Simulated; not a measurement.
Reactions of C₃H₉AlS (`C[CH](C)[AlH][SH]`).

Calculated with an electronic-structure code (gas phase, PBE0-D4/def2-TZVP geometries, no zero-point term in ΔE). CCSD(T)/CBS adds triple-zeta CCSD(T) − MP2 to the extrapolated MP2 energy (def2 sets, frozen cores). This one scheme is used for every species. Functionals use def2-TZVPP. Triplets are unrestricted, without spin–orbit coupling. Each species was taken in one conformer, which may not be the lowest.

```json
{"reaction": "`C[CH](C)[AlH][SH]` + H₂ → `C[CH2][AlH][SH]` + CH₄", "ωB97M-V (kJ/mol)": "-79", "r2SCAN-D4 (kJ/mol)": "-79", "PBE0-D4 (kJ/mol)": "-79", "CCSD(T)/CBS(def2) (kJ/mol)": "-77"}
{"reaction": "`C[CH](C)[AlH][SH]` + NH₃ → `C[CH](C)[AlH][NH2]` + H₂S", "ωB97M-V (kJ/mol)": "25", "r2SCAN-D4 (kJ/mol)": "29", "PBE0-D4 (kJ/mol)": "33", "CCSD(T)/CBS(def2) (kJ/mol)": "28"}
{"reaction": "`C[CH](C)[AlH][SH]` + `NCF` → `FC[NH][AlH][SH]` + `CCC`", "ωB97M-V (kJ/mol)": "-104", "r2SCAN-D4 (kJ/mol)": "-106", "PBE0-D4 (kJ/mol)": "-100", "CCSD(T)/CBS(def2) (kJ/mol)": "-107"}
{"reaction": "`C[CH](C)[AlH][SH]` + `CSS[SiH3]` → `C[SiH2]SSC` + `C[CH2][AlH][SH]`", "ωB97M-V (kJ/mol)": "-60", "r2SCAN-D4 (kJ/mol)": "-62", "PBE0-D4 (kJ/mol)": "-60", "CCSD(T)/CBS(def2) (kJ/mol)": "-58"}
{"reaction": "`C[CH](C)[AlH][SH]` + `C=NC` → `C/C=N/C` + `C[CH2][AlH][SH]`", "ωB97M-V (kJ/mol)": "-34", "r2SCAN-D4 (kJ/mol)": "-38", "PBE0-D4 (kJ/mol)": "-36", "CCSD(T)/CBS(def2) (kJ/mol)": "-32"}
{"reaction": "`C[CH](C)[AlH][SH]` + `O[Si]O` → `CO[Si]O` + `C[CH2][AlH][SH]`", "ωB97M-V (kJ/mol)": "44", "r2SCAN-D4 (kJ/mol)": "43", "PBE0-D4 (kJ/mol)": "45", "CCSD(T)/CBS(def2) (kJ/mol)": "48"}
{"reaction": "`C[CH](C)[AlH][SH]` → `[AlH2][SH]` + `C=CC`", "ωB97M-V (kJ/mol)": "120", "r2SCAN-D4 (kJ/mol)": "123", "PBE0-D4 (kJ/mol)": "132", "CCSD(T)/CBS(def2) (kJ/mol)": "117"}
{"reaction": "`C[CH](C)[AlH][SH]` → `CCC[S][AlH2]`", "ωB97M-V (kJ/mol)": "36", "r2SCAN-D4 (kJ/mol)": "36", "PBE0-D4 (kJ/mol)": "35", "CCSD(T)/CBS(def2) (kJ/mol)": "34"}
{"reaction": "`C[CH](C)[AlH][SH]` → `[CH2]` (triplet) + `C[CH2][AlH][SH]`", "ωB97M-V (kJ/mol)": "428", "r2SCAN-D4 (kJ/mol)": "402", "PBE0-D4 (kJ/mol)": "423", "CCSD(T)/CBS(def2) (kJ/mol)": "426"}
{"reaction": "`C[CH](C)[AlH][SH]` + `C=N` → `C=[N][AlH][SH]` + `CCC`", "ωB97M-V (kJ/mol)": "-92", "r2SCAN-D4 (kJ/mol)": "-99", "PBE0-D4 (kJ/mol)": "-91", "CCSD(T)/CBS(def2) (kJ/mol)": "-91"}
```

Largest T1 diagnostic: 0.015, for `O[Si]O`.

Wall times of runs on species here (2 to 15 atoms): PBE0-D4/def2-TZVPP single point (22 runs), 0.05 to 8.5 s each on 2 to 4 threads, plus one NVIDIA H100 GPU for 2 of the runs; B97M-V/def2-TZVPP single point (20 runs), 0.15 to 26 s each on 2 to 4 threads, plus one NVIDIA H100 GPU for 2 of the runs; CCSD(T)/def2-TZVPP single point (22 runs), 0.1 s to 15 min each on 2 to 4 threads, plus one NVIDIA H100 GPU for 2 of the runs; PBE0-D4/def2-TZVP vibrational analysis (20 runs), 0.15 s to 6.4 min each on 2 to 4 threads, plus one NVIDIA H100 GPU for 2 of the runs. They ran on various AMD EPYC and Arm Neoverse processors (where recorded). Some hosts and some GPUs were shared, and the program was a development build.
